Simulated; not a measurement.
Results of a calculation; reference values are marked as such.
S V, configuration [Ne] 3s2 (the NIST ground configuration). Code: a radial shooting solver on a logarithmic mesh with Libxc functionals. Model: scalar-relativistic Kohn-Sham, r2SCAN, spin-polarised, spherical densities, finite nucleus; meta-GGA in the generalised Kohn-Sham scheme; Fermi nuclear charge, rms radius 3.2611 fm.

Unscreened Slater integrals over Kohn-Sham orbitals (hartree). They are taken over the spin-up orbitals. Empty in this configuration: 3p.

integral      value
F0(3s,3s)   0.60993
F0(3s,2p)   0.80203
G1(3s,2p)  0.064991
F0(3s,2s)   0.79448
G0(3s,2s)  0.051874
F0(3s,3p)   0.58926
G1(3s,3p)   0.39811
F0(2p,2p)    2.0898
F2(2p,2p)   0.96876
F0(2p,2s)    1.9796
G1(2p,2s)    1.1739
F0(2p,3p)   0.76594
F2(2p,3p)   0.14653
G0(2p,3p)  0.060668
G2(2p,3p)  0.061004
F0(2s,2s)    1.9070
F0(2s,3p)   0.75579
G1(2s,3p)  0.046871
F0(3p,3p)   0.57096
F2(3p,3p)   0.29514

The run behind this took 0.17 s of wall time on one thread of Arm Neoverse N1. The host was shared, so the time is rough.
